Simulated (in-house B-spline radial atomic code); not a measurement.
Atomic self-consistent-field run: Db⁵⁺ (an excited or competing configuration). Method: Dirac-Hartree-Fock, average of the jj configuration, Fermi nucleus of rms radius 5.95995 fm. Calculated with a B-spline radial code for spherical atoms.

In the input, a minus or plus after the letter marks the j = l - 1/2 or j = l + 1/2 subshell.

Command:
```bash
python run_scf.py task.json out
```
Settings (nuclear radius in fm, mass in u):
```
Z                105
configuration    1s2 2s2 2p6 3s2 3p6 3d10 4s2 4p6 4d10 4f-5 4f+8 5s2 5p6 5d10 5f14 6s2 6p6 10p-1
hamiltonian      dirac
method           hf
spin_polarised   False
nucleus          fermi
rms_radius       5.95995
atomic_mass      268.12567
speed_of_light   137.035999084
```

Output (hartree, bohr):
```
 radial grid: 80 intervals, B-splines of order 8, outer radius 60 bohr

 iter        energy (Eh)    residual
    1      -39642.734182    3.08e+00
    2      -39657.438028    6.10e-01
    3      -39664.057411    1.41e-01
    4      -39664.330704    5.11e-02
    5      -39664.359160    1.17e-02
    6      -39664.361326    3.63e-03
    7      -39664.361566    7.61e-04
    8      -39664.361581    1.34e-04
    9      -39664.361582    2.36e-06
   10      -39664.361582    5.78e-07

 total energy                    -39664.36158
 kinetic                           53016.4852
 electron-nucleus                -106227.1553
 electron-electron                 13546.3085

 first-order corrections (not in the total)
   Gaunt                            68.8530
   retardation                      -7.1065
   frequency dependence             -1.9015
   self-energy                      62.1141
   Uehling                         -19.4737
   Wichmann-Kroll                    1.1792
   recoil                            0.0423

 orbital      occ     eigenvalue          <r>       <r^2>       <1/r>       r_max    small
 1s1/2      2.000     -5958.6583      0.01106 0.000175787     159.103    0.006221  1.75e-01
 2s1/2      2.000     -1185.1902    0.0454606  0.00252691      41.647     0.03909  4.24e-02
 2p1/2      2.000     -1148.1864    0.0359823  0.00167883     41.7845      0.0266  4.28e-02
 2p3/2      4.000      -869.7403    0.0481209  0.00282816      26.598     0.03736  3.38e-02
 3s1/2      2.000      -318.0299     0.119385   0.0164964     14.8435      0.1115  1.48e-02
 3p1/2      2.000      -300.8622     0.111185   0.0145901     14.7846      0.1022  1.48e-02
 3p3/2      4.000      -234.0313     0.132752   0.0205458     10.7579      0.1231  1.22e-02
 3d3/2      4.000      -207.7157     0.113698   0.0151847     10.6402     0.09375  1.21e-02
 3d5/2      6.000      -195.5875     0.119819   0.0167381     9.95442      0.0991  1.15e-02
 4s1/2      2.000       -91.6829     0.256338    0.074359     6.35544      0.2467  5.66e-03
 4p1/2      2.000       -83.5028     0.252715   0.0728849     6.25404      0.2416  5.57e-03
 4p3/2      4.000       -64.7137     0.291707   0.0967515     4.91423      0.2798  4.62e-03
 4d3/2      4.000       -51.9420       0.2843   0.0931021     4.73436      0.2662  4.37e-03
 4d5/2      6.000       -48.8229     0.295136    0.100116     4.49663      0.2765  4.16e-03
 4f5/2      5.000       -32.2248     0.277321   0.0892492     4.24552      0.2289  3.77e-03
 4f7/2      8.000       -31.3593     0.280429   0.0907164     4.17544      0.2328  3.71e-03
 5s1/2      2.000       -24.8341     0.516305    0.298153     2.89088      0.4967  2.01e-03
 5p1/2      2.000       -21.2800     0.528998    0.314445     2.78099      0.5044  1.90e-03
 5p3/2      4.000       -16.1761     0.607656      0.4145     2.27303       0.577  1.54e-03
 5d3/2      4.000       -10.9138      0.65476    0.486458     2.05798      0.6038  1.30e-03
 5d5/2      6.000       -10.1513     0.680422    0.525019     1.96041      0.6261  1.22e-03
 5f5/2      6.000        -4.0222     0.834555    0.817247     1.57078      0.7004  8.34e-04
 5f7/2      8.000        -3.8961     0.854436    0.854918     1.51657      0.7114  7.75e-04
 6s1/2      2.000        -6.1676      1.09599     1.33898     1.25008       1.019  5.42e-04
 6p1/2      2.000        -4.8887      1.17515     1.54403     1.15474        1.08  4.76e-04
 6p3/2      4.000        -3.8606      1.38172     2.12814    0.939821       1.264  3.42e-04
 10p1/2     1.000        -0.4424      10.0779         113    0.135182       11.04  1.81e-05
```

Time taken, with all properties: 2 s on 1 thread of Arm Neoverse V1, on a shared host.

For the Dirac Hamiltonian the kinetic term is c α·p + (β - 1)c².
